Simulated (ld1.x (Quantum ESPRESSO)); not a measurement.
chlorine (Cl): variants of one TM potential

Base potential:

```json
{
  "Element": "Cl",
  "Generator": "ld1.x (Quantum ESPRESSO) 7.5",
  "Type": "norm-conserving Troullier–Martins (Kleinman–Bylander form)",
  "Functional": "LDA (PZ)",
  "Relativity": "non-relativistic",
  "Frozen core": "[He]",
  "Valence charge": "15",
  "Reference configuration": "2s2 2p6 3s2 3p5",
  "Partial waves": "2p (bound): rc 0.45 bohr; 3d channel at 0.4 Ry: rc 0.45 bohr; 2s (bound): rc 0.60 bohr",
  "Local potential": "the s channel",
  "Core correction": "none"
}
```

Occupied shells without a wave of their own: 3p, 3s. They enter only through the test configuration that unscreens the potential.

Cutoffs, loose and tight: the cutoffs (Ry, on a coarse ladder) from which the occupation-weighted sum of valence levels, in a spherical-Bessel basis at the reference potential, stays within 10 and 1 mRy of its value at 400 Ry. They do not see the model core or the augmentation charge, which bear on the density cutoff. Test errors are all-electron minus pseudo excitation energies from the reference, over the configurations 2s2 2p6 3s2 3p4; 2s2 2p6 3s2 3p3; 2s2 2p6 3s2 3p2; 2s2 2p5 3s2 3p5; 2s2 2p6 3s2 3p1; 2s1 2p6 3s2 3p5; 2s2 2p6 3s2 3p4.5 (two spin-polarised tests are not counted in the largest error). A dash means not determined; rows that change the core or the reference have their own tests. The largest error is taken over the tests solved by every variant that gives reliable tests at all: 2s1 2p6 3s2 3p5; 2s2 2p6 3s2 3p1; 2s2 2p6 3s2 3p2; 2s2 2p6 3s2 3p4; 2s2 2p6 3s2 3p4.5.

Cutoffs are not given where the Bessel-basis levels miss the radial ones by over 6 mRy, ghosts where they miss by over 20 mRy; a channel whose overlap is not positive is not tested.

```csv
change,outcome,bound ghosts,largest test error (meV)
base,"generated, misses its reference levels by 0.78 eV",not determined,-1780
"type PAW; waves now 2s (bound): rc 0.60 bohr; 3s (bound): rc 0.60 bohr; 2p (bound): rc 0.45 bohr; 3p (bound): rc 0.45 bohr; 3d channel at 0.4 Ry: rcut 0.40, rcutus 0.45 bohr; local potential all-electron potential smoothed inside 0.60 bohr (lloc = -1); core correction a·sin(br)/r model core, default radius (ld1.x builds one for every PAW set, though the input has nlcc=.false.); augmentation PSQ, inside the norm-conserving radii",failed: invmat: error in DGETRF,–,–
wave 2p (bound): rc 0.45 bohr becomes 2p (bound): rc 0.50 bohr,"generated, misses its reference levels by 0.78 eV",not determined,-1512
wave 3d channel at 0.4 Ry: rc 0.45 bohr becomes 3d channel at 0.4 Ry: rc 0.32 bohr,failed: run_pseudo: Errors in PS-KS equation,–,–
wave 3d channel at 0.4 Ry: rc 0.45 bohr becomes 3d channel at -0.2 Ry: rc 0.45 bohr,failed: run_pseudo: Errors in PS-KS equation,–,–
```

Problem. What comes out with this change to the base: functional PW91?

Solution. outcome: generated, misses its reference levels by 0.77 eV; bound ghosts: not determined; largest test error (meV): -1761.

Problem. What comes out with this change to the base: local potential the d channel?

Solution. outcome: generated, misses its reference levels by 0.41 eV; bound ghosts: not determined; largest test error (meV): +223.

Run times: 7 timed runs behind this (3 unconverged or failed) lasted 0.06 to 2.8 s of wall time each (median 1.3 s), on one thread (processor not recorded).
